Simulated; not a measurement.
Two isomers of CH4FGaS: A = `FC[S][GaH2]`, B = `[CH3][Ga]([F])[SH]`.

Calculated with an electronic-structure code (gas phase, PBE0-D4/def2-TZVP geometries, no zero-point term in ΔE). CBS: MP2 limit from def2 TZ/QZ plus the TZ coupled-cluster correction, frozen cores. Functionals use def2-TZVPP. For Ga outer-core shells are correlated without core-valence functions, which leaves a few kJ/mol of doubt a bond. Scalar relativity is left out up to krypton. One conformer a species, not always the lowest.

(1) Which isomer does CCSD(T)/CBS put lower? Give the gap. (Estimate.)

(2) Give E(B) − E(A) in kcal/mol with BLYP-D4, r2SCAN-D4, CCSD/def2-TZVPP, ωB97M-V, CCSD(T)/def2-SVP, PBE0-D4, LDA (SPW92). (Estimate.)

(3) Does the order hold for the free energy at 298.15 K (harmonic terms from PBE0-D4)? (Estimate.)

Largest T1 diagnostic: 0.013.

Results:

(1) The calculation gave: B, by 56.9 kcal/mol.

(2) The program gave: BLYP-D4 -52.9, r2SCAN-D4 -55.0, CCSD/def2-TZVPP -57.1, ωB97M-V -54.2, CCSD(T)/def2-SVP -56.4, PBE0-D4 -53.4, LDA (SPW92) -50.3. None reverses the order clearly.

(3) Computed: Yes: G(B) − G(A) = -56.7 kcal/mol, for one conformer each. Modes under 60 cm⁻¹, often nearly free rotors, make the harmonic entropy too high.

From PBE to PBE0 (25 % exact exchange), in def2-TZVPP and without D4, E(B) − E(A) moves by −1.1 kcal/mol. Leaving LDA and LC-ωPBE aside and taking each functional with its dispersion term where it has one, the values, not all of them listed here, spread over 5.2 kcal/mol, from B2PLYP to revPBE-D4. LDA lies +2.3 kcal/mol from PBE without D4.

Wall-clock times of runs on species here (8 atoms): BLYP-D4/def2-TZVPP single point (2 runs), 1.2 to 1.7 s each; PBE0-D4/def2-TZVPP single point (2 runs), 1.9 to 2.4 s each; B97M-V/def2-TZVPP single point (2 runs), 6 to 8 s each; PBE0-D4/def2-TZVP vibrational analysis (2 runs), 73 to 93 s each. They ran on 4 threads of Arm Neoverse V1 or Arm Neoverse V2 (where recorded). Some hosts were shared, so the times are rough. The program was a development build.
